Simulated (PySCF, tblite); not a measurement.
Isomers of C3H8S2Si, one GFN2-xTB conformer each. Single-point energies are computed at PBE0/pcSseg-1 (PySCF, gas phase, no added dispersion term), electronic only.

Question: Rank them by PBE0/pcSseg-1 energy, lowest first (kJ/mol).
A. `[CH3:1][S:2]/[CH:3]=[CH:4]\[S:5][SiH3:6]` with C1–S2–C3–C4 155°, C3–C4–S5–Si6 -35°
B. `[CH2:1]=[CH:2][S:3][SiH2:4][S:5][CH3:6]` with C1–C2–S3–Si4 -173°, C2–S3–Si4–S5 178°, S3–Si4–S5–C6 -179°

Answer: B (0.0), A (81.6).

GFN2-xTB itself gives, in the same order: 0.0, 48.3. Both levels put the same isomer lowest.

Question: Which frontier levels, dipoles and rotational constants go with these structures?

Answer: 
| SMILES | HOMO (eV, PBE0/pcSseg-1) | LUMO (eV) | dipole (D) | A, B, C (MHz) |
| --- | --- | --- | --- | --- |
| C=CS[SiH2]SC | -6.65 | -0.26 | 2.78 | 7880, 735.5, 681.4 |
| CS/C=C\S[SiH3] | -6.03 | -0.29 | 3.13 | 3103, 1180, 915.7 |

Question: What happens when harmonic zero-point energies from GFN2-xTB frequencies are added?

Answer: 
```csv
SMILES,ZPE (kJ/mol),electronic (kJ/mol),with ZPE (kJ/mol)
C=CS[SiH2]SC,257.2,0.0,0.0
CS/C=C\S[SiH3],250.7,81.6,75.1
```

The zero-point energies span 6.5 kJ/mol. The order is unchanged.

Wall time of the runs with 14 atoms in the input, where recorded: PBE0/pcSseg-1 NMR shielding in PySCF (2 runs), 21 to 33 s each. They ran on one thread of Arm Neoverse V1 (where recorded). The times give a sense of scale. Some hosts were shared with other jobs.
